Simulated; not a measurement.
The numbers below are computed, except where a source is named.
Species: Hf I. Configuration: [Xe] 4f14 5d1 6s2 6p1 (not the ground configuration). Level of theory: scalar-relativistic Kohn-Sham, PBE, spin-unpolarised, spherical densities, finite nucleus; Fermi nuclear charge, rms radius 5.347 fm (a radial shooting solver on a logarithmic mesh with Libxc functionals).

Normalised radial functions P(r) = r R(r), r in bohr:

```
   r/bohr * 4f, o 6p (the largest magnitude, 1.23, reaches the edge; | marks zero, & curves that meet)
 0.003973                             &
 0.005471                             &
 0.007535                             &
  0.01038                             &
  0.01418                             *o
  0.01952                             *o
  0.02688                             *o
  0.03673                             *o
  0.05058                             *o
  0.06965                             |&
  0.09592                            o|  *
    0.131                           o |     *
   0.1805                           o |           *
   0.2485                             o                  *
   0.3395                             |  o                     *
   0.4676                             | o                        *
   0.6439                            o|                       *
   0.8867                         o   |                 *
    1.211                         o   |          *
    1.668                             o    *
    2.297                             | *   o
    3.139                             |*         o
    4.322                             *          o
    5.952                             *       o
    8.197                             *   o
     11.2                             *o
    15.42                             &
```

4f: eigenvalue -20.270 eV, 0 radial nodes, <r> = 0.676 bohr, 90 % of the charge inside 1.15 bohr. 6p: eigenvalue -2.288 eV, 4 radial nodes at r = 0.0817, 0.237, 0.585, 1.64 bohr, <r> = 4.60 bohr, 90 % of the charge inside 6.97 bohr.

The calculation behind this took 0.23 s of wall time on one thread (processor not recorded).
